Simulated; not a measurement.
Two members of one family (Same ligands, another metal), computed with an electronic-structure code in the gas phase. HOMO and LUMO are taken over both spins. Binding counts from free atoms in the multiplicity of their measured ground term, without zero-point energy. Singlets are spin-restricted. The spins of the ions were chosen, not always searched. Names give formal oxidation states. A dash marks a value that wasn't run or was left out as unsound. The structures are stationary points that may keep the symmetry of their start. Remarks come from the PBE and PBE0 runs and from stability tests at other levels; not every state was tested. HOMO above LUMO (over both spins in singlets and doublets, within one spin in higher multiplets; at PBE or PBE0), or a gap under 0.15 eV within one spin, warns that the state may not be the lowest or that an electron is smeared out.

First: fac-CrBr3(py)3 (quartet, charge 0, PBE-D4/def2-SVP geometry; oxidised ion quintet).

```xyz
37

Cr    1.6563   -0.5442   -0.5591
Br    3.7483    0.6106   -0.0731
N    -0.2815   -1.3943   -0.9028
C    -1.4066   -0.8260   -0.4186
C    -2.6809   -1.3554   -0.6505
C    -2.7941   -2.5235   -1.4181
C    -1.6251   -3.1156   -1.9169
C    -0.3861   -2.5241   -1.6404
H    -1.2730    0.0893    0.1772
H    -3.5646   -0.8508   -0.2338
H    -3.7809   -2.9665   -1.6240
H    -1.6599   -4.0322   -2.5222
H     0.5643   -2.9418   -2.0040
Br    2.4968   -2.7670    0.0140
N     0.7432    1.3583   -1.1091
C     1.0441    2.5174   -0.4880
C     0.4802    3.7455   -0.8568
C    -0.4253    3.7825   -1.9255
C    -0.7192    2.5842   -2.5897
C    -0.1125    1.4005   -2.1563
H     1.8130    2.4543    0.2948
H     0.7682    4.6573   -0.3147
H    -0.8806    4.7325   -2.2464
H    -1.4032    2.5561   -3.4505
H    -0.2723    0.4499   -2.6844
Br    2.1573   -0.8312   -2.9360
N     1.0767   -0.3948    1.5446
C     0.3566   -1.3997    2.0979
C    -0.0114   -1.4130    3.4464
C     0.3911   -0.3545    4.2730
C     1.1614    0.6703    3.7103
C     1.4863    0.6083    2.3498
H     0.1118   -2.2394    1.4342
H    -0.5939   -2.2589    3.8379
H     0.1262   -0.3403    5.3413
H     1.5307    1.5111    4.3148
H     2.1585    1.3452    1.8848
```

| level | HOMO (eV) | LUMO (eV) | gap (eV) | vertical IE (eV) | binding per atom (eV) |
| --- | --- | --- | --- | --- | --- |
| PBE-D4/def2-TZVP | -4.75 | -3.09 | 1.66 | 7.20 | 4.90 |
| r2SCAN-D4/def2-TZVP | -5.25 | -2.97 | 2.28 | 7.37 | 4.73 |
| B3LYP-D4/6-31G | -5.59 | -2.22 | 3.37 | – | 4.66 |
| PBE0-D4/def2-SVP | -5.87 | -2.13 | 3.74 | – | 4.84 |
| PBE0-D4/def2-TZVP | -6.09 | -2.22 | 3.87 | 7.56 | 4.77 |

Metal–donor distances: 3 × Br 2.44 to 2.45 Å, 3 × N 2.14 to 2.19 Å. Remarks: spin-contaminated (⟨S²⟩ up to 1.76) (doublet), gap within one spin near zero at PBE or PBE0 (+1 quintet).

Second: fac-VBr3(py)3 (triplet, charge 0, PBE-D4/def2-SVP geometry; oxidised ion doublet).

Cartesian coordinates in Å:
```
V 0.0546 -0.6696 1.8539
Br -2.0024 -1.4075 2.9370
N 1.5017 0.1494 0.4774
C 1.1844 0.5681 -0.7716
C 2.1246 1.1105 -1.6512
C 3.4578 1.2307 -1.2291
C 3.7896 0.7958 0.0613
C 2.7922 0.2631 0.8856
H 0.1312 0.4587 -1.0686
H 1.8072 1.4335 -2.6523
H 4.2239 1.6543 -1.8969
H 4.8189 0.8654 0.4430
H 3.0026 -0.0901 1.9057
Br 1.5526 -2.5132 2.4552
N -1.0823 1.1409 1.1819
C -2.3566 1.0895 0.7347
C -3.0533 2.2150 0.2812
C -2.4124 3.4623 0.2944
C -1.0956 3.5230 0.7706
C -0.4699 2.3490 1.2015
H -2.8451 0.1057 0.7803
H -4.0908 2.1053 -0.0659
H -2.9335 4.3689 -0.0479
H -0.5478 4.4753 0.8222
H 0.5468 2.3601 1.6206
Br 0.9248 0.7206 3.6854
N -0.5027 -1.9323 0.0833
C 0.4944 -2.4595 -0.6692
C 0.2607 -3.2672 -1.7868
C -1.0595 -3.5628 -2.1525
C -2.0941 -3.0446 -1.3628
C -1.7731 -2.2448 -0.2604
H 1.5169 -2.2505 -0.3266
H 1.1157 -3.6662 -2.3497
H -1.2770 -4.1986 -3.0244
H -3.1498 -3.2634 -1.5803
H -2.5548 -1.8747 0.4211
```

Task: Estimate the same table for the second.

Result: 
| level | HOMO (eV) | LUMO (eV) | gap (eV) | vertical IE (eV) | binding per atom (eV) |
| --- | --- | --- | --- | --- | --- |
| PBE-D4/def2-TZVP | -4.14 | -3.74 | 0.39 | 6.25 | – |
| r2SCAN-D4/def2-TZVP | -4.58 | -3.67 | 0.91 | 6.60 | – |
| B3LYP-D4/6-31G | -5.41 | -2.44 | 2.97 | – | 4.66 |
| PBE0-D4/def2-SVP | -5.82 | -2.38 | 3.45 | – | 4.90 |
| PBE0-D4/def2-TZVP | -5.96 | -2.46 | 3.50 | 7.04 | – |

Metal–donor distances: 3 × Br 2.44 to 2.46 Å, 3 × N 2.16 to 2.25 Å. Remarks: HOMO above LUMO (singlet), restricted SCF unstable in HF (singlet).

Wall times with 37 atoms in the input: PBE0-D4/def2-SVP single point (2 runs), 12 to 17 s each; PBE-D4/def2-TZVP single point (5 runs), 19 to 25 s each; r2SCAN-D4/def2-TZVP single point (5 runs), 19 to 33 s each; B3LYP-D4/6-31G single point (2 runs), 20 to 36 s each; PBE0-D4/def2-TZVP single point (5 runs), 21 to 44 s each; PBE-D4/def2-SVP relaxation (2 runs), 62 to 65 s each. They ran on one NVIDIA H100 GPU, with 2 threads of AMD EPYC 7R13. Launch command: `dft run in.yaml --threads 2 --pin off --events-out ev --progress --plain --max-ram 32768MiB --backend cuda --devices 0, --max-vram 18GiB`. Each time covers all that its run computed. The hosts and some GPUs were shared, so the times are rough. The program was a development build.
